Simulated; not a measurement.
A set of 12 reactions (group exchange), with CCSD(T)/CBS values in kJ/mol:

```
                                                                          reaction     ΔE
                    `O[SiH](Cl)[SiH2]Cl` + `O=CO` → `O[Si](O)(Cl)[SiH2]Cl` + `C=O`  -80.6
              `[OH][Zr]([F])([Cl])[Cl]` + `C#C` → `C#[C][Zr]([OH])([F])[Cl]` + HCl  132.6
               `NB(O[SiH3])O[SiH3]` + `N/C=C\F` → `[SiH3]OBO[SiH3]` + `N/C=C(\N)F`  141.2
              `[OH][Zr]([F])([Cl])[Cl]` + `C#C` → `C#[C][Zr]([F])([Cl])[Cl]` + H₂O  109.2
                          `[SiH3]/C=C/[SiH2]Cl` + CH₄ → `C[SiH2]/C=C/[SiH3]` + HCl  105.1
               `O[SiH](Cl)[SiH2]Cl` + `O[SiH3]` → `O[SiH2][SiH](O)Cl` + `[SiH3]Cl`    5.4
       `[CH3][Ge]([CH3])([CH3])[F]` + `C#N` → `[CH3][Ge]([CH3])([CH3])[C]#N` + H–F   34.8
          `[OH][Zr]([F])([Cl])[Cl]` + `C#CCC` → `C#[C][Zr]([F])([Cl])[Cl]` + `CCO`  178.4
                           `NB(O[SiH3])O[SiH3]` + CH₄ → `CB(O[SiH3])O[SiH3]` + NH₃  105.2
`[OH][Zr]([F])([Cl])[Cl]` + `NC(O)(O)F` → `[NH2][Zr]([F])([Cl])[Cl]` + `OC(O)(O)F`   75.4
`[SiH3]/C=C/[SiH2]Cl` + `N[SiH2]O[SiH3]` → `N[SiH]([SiH3])O[SiH3]` + `C=C[SiH2]Cl`    5.7
        `[OH][Zr]([F])([Cl])[Cl]` + `C=CCBr` → `[F][Zr]([Cl])([Cl])[Br]` + `C=CCO`   14.8
```

Calculated with an electronic-structure code (gas phase, PBE0-D4/def2-TZVP geometries, no zero-point term in ΔE). CCSD(T)/CBS is the MP2 limit (def2-TZVPP, def2-QZVPP) plus CCSD(T) − MP2 in def2-TZVPP, frozen cores. This one scheme is used for every species. Double bonds are as drawn, so ΔE can hold a change between cis and trans. Functionals use def2-TZVPP. B3LYP here is the variant with VWN-RPA as its local correlation; programs differ in this. def2 core potentials past Kr. For Br, Ge, Zr outer-core shells are correlated without core-valence functions, which leaves a few kJ/mol of doubt a bond. Scalar relativity is left out up to krypton. Each species was taken in one conformer, which may not be the lowest.

Question: Give the mean, mean absolute and largest difference (level minus CCSD(T)/CBS, kJ/mol) for: PBE-D4, B3LYP-D4, ωB97M-V, B2PLYP, PBE, r2SCAN, B3LYP, SCS-MP2/def2-TZVPP, CCSD/def2-TZVPP, CCSD(T)/def2-TZVPP, HF/def2-QZVPP, SCS-MP2/def2-QZVPP, MP2/CBS(def2), CCSD/CBS(def2). (Estimate.)

Answer: the program gave:
| level | mean | mean absolute | largest |
| --- | --- | --- | --- |
| PBE-D4 | -1.4 | 6.2 | 26.4 |
| B3LYP-D4 | 1.7 | 3.0 | 8.8 |
| ωB97M-V | 2.3 | 3.1 | 8.1 |
| B2PLYP | 2.6 | 3.4 | 9.0 |
| PBE | -0.4 | 6.4 | 29.2 |
| r2SCAN | 2.4 | 4.6 | 17.8 |
| B3LYP | 3.3 | 4.7 | 14.8 |
| SCS-MP2/def2-TZVPP | 0.5 | 2.8 | 8.5 |
| CCSD/def2-TZVPP | -0.7 | 1.9 | -5.2 |
| CCSD(T)/def2-TZVPP | -1.9 | 2.9 | -6.9 |
| HF/def2-QZVPP | 5.7 | 7.8 | 19.0 |
| SCS-MP2/def2-QZVPP | 1.8 | 2.4 | 8.5 |
| MP2/CBS(def2) | 2.2 | 3.5 | 8.7 |
| CCSD/CBS(def2) | 1.2 | 1.8 | 3.9 |

The largest T1 diagnostic in the set is 0.017, for `C#[C][Zr]([OH])([F])[Cl]` (customary mark 0.02).

CCSD(T)/CBS is a level of theory with its own doubt, and the functionals carry their triple-zeta basis error, so these figures describe this set and don't rank the functionals.

Wall times of runs on species here (2 to 15 atoms): PBE-D4/def2-TZVPP single point (37 runs), 0.2 to 8.6 s each on 2 to 4 threads, plus one NVIDIA H100 GPU for 3 of the runs; B3LYP-D4/def2-TZVPP single point (37 runs), 0.25 to 20 s each on 2 to 4 threads, plus one NVIDIA H100 GPU for 3 of the runs; CCSD(T)/def2-QZVPP single point (10 runs), 0.75 s to 8 min each on 2 threads; wB97M-V/def2-TZVPP single point (37 runs), 0.55 to 36 s each on 2 to 4 threads, plus one NVIDIA H100 GPU for 3 of the runs; PBE0-D4/def2-TZVP relaxation (37 runs), 0.65 to 85 s each on 2 to 4 threads, plus one NVIDIA H100 GPU for 4 of the runs; PBE0-D4/def2-TZVP vibrational analysis (32 runs), 0.8 s to 6 min each on 2 to 4 threads, plus one NVIDIA H100 GPU for one of the runs. They ran on various AMD EPYC, Arm Neoverse and Intel Xeon processors (where recorded). Some hosts and some GPUs were shared with other jobs. The program was a development build.
